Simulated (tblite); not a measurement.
C₅H₃FO₂ (charge -1 and doublet state).
Bonds: O1–C2, C2–C3, C3–C4 (double), C4–O5, O5–C6, C6–F7, C6–C8 (double), C2–C8. Hydrogens: H9 on C3; H10 on C4; H11 on C8.

Computed geometry: GFN2-xTB, gas phase. This method treats the open shell by occupation alone, without spin polarisation.

What internal coordinates does the optimisation give?

| bond | length (Å) | order |
| --- | --- | --- |
| O1–C2 | 1.270 | single |
| C2–C3 | 1.424 | single |
| C3=C4 | 1.363 | double |
| C4–O5 | 1.429 | single |
| O5–C6 | 1.369 | single |
| C6–F7 | 1.376 | single |
| C6=C8 | 1.335 | double |
| C2–C8 | 1.460 | single |
| C3–H9 | 1.082 | single |
| C4–H10 | 1.076 | single |
| C8–H11 | 1.079 | single |

Orders are formal, as drawn. A selection of angles:
| angle | degrees |
| --- | --- |
| O1–C2–C3 | 125.3 |
| O1–C2–C8 | 122.8 |
| C3–C2–C8 | 111.9 |
| C2–C3–C4 | 123.6 |
| C3–C4–O5 | 123.8 |
| C4–O5–C6 | 111.1 |
| O5–C6–F7 | 109.2 |
| O5–C6–C8 | 128.5 |
| F7–C6–C8 | 122.3 |
| C2–C8–C6 | 121.1 |

Torsions: O1–C2–C3–C4 180° (antiperiplanar); C2–C3–C4–O5 0° (synperiplanar); C3–C4–O5–C6 0° (synperiplanar); C4–O5–C6–F7 180° (antiperiplanar); O5–C6–C8–C2 0° (synperiplanar); O1–C2–C8–C6 180° (antiperiplanar).

The 3 C–O bonds span 1.270 Å (O1–C2, drawn single) to 1.429 Å (C4–O5, drawn single), a spread of 0.159 Å. C6 (carbon bonded to C, F and O) is planar (angles 128.5°, 122.3° and 109.2°, sum 360.0°, 0.00 Å off the plane of its three neighbours). The 8 heavy atoms lie in one plane (0.001 Å rms). The 6-membered ring C2–C3–C4–O5–C6–C8 has internal angles of 111.1° to 128.5° (sum 720°, against 720° for a flat polygon); it is planar, 0.00 Å rms from its mean plane, widest ring torsion 0°. C8 (carbon bonded to 2 C and H) is planar (angles 121.1°, 119.8° and 119.2°, sum 360.0°, 0.00 Å off the plane of its three neighbours). C4 (carbon bonded to C, O and H) is planar (angles 126.2°, 123.8° and 110.0°, sum 360.0°, 0.00 Å off the plane of its three neighbours). C3 (carbon bonded to 2 C and H) is planar (angles 123.6°, 118.9° and 117.5°, sum 360.0°, 0.00 Å off the plane of its three neighbours).

Point group: Cs (tolerance 0.08 Å). Its GFN2-xTB frequencies are all real (lowest 30 cm⁻¹). Whether the extra electron is bound in the gas phase wasn't checked; a finite basis holds it in any case. 2 starts were optimised and ended at 0.00 and 0.03 kcal/mol (GFN2-xTB); the lowest of these is shown.

Wall time of the runs with 11 atoms in the input: GFN2-xTB geometry optimisation, 0.08 s; GFN2-xTB harmonic vibrations run, 0.25 s. They ran on one thread of Intel Xeon Platinum 8581C. The times give a sense of scale, and aren't a controlled comparison. The hosts were shared with other jobs.
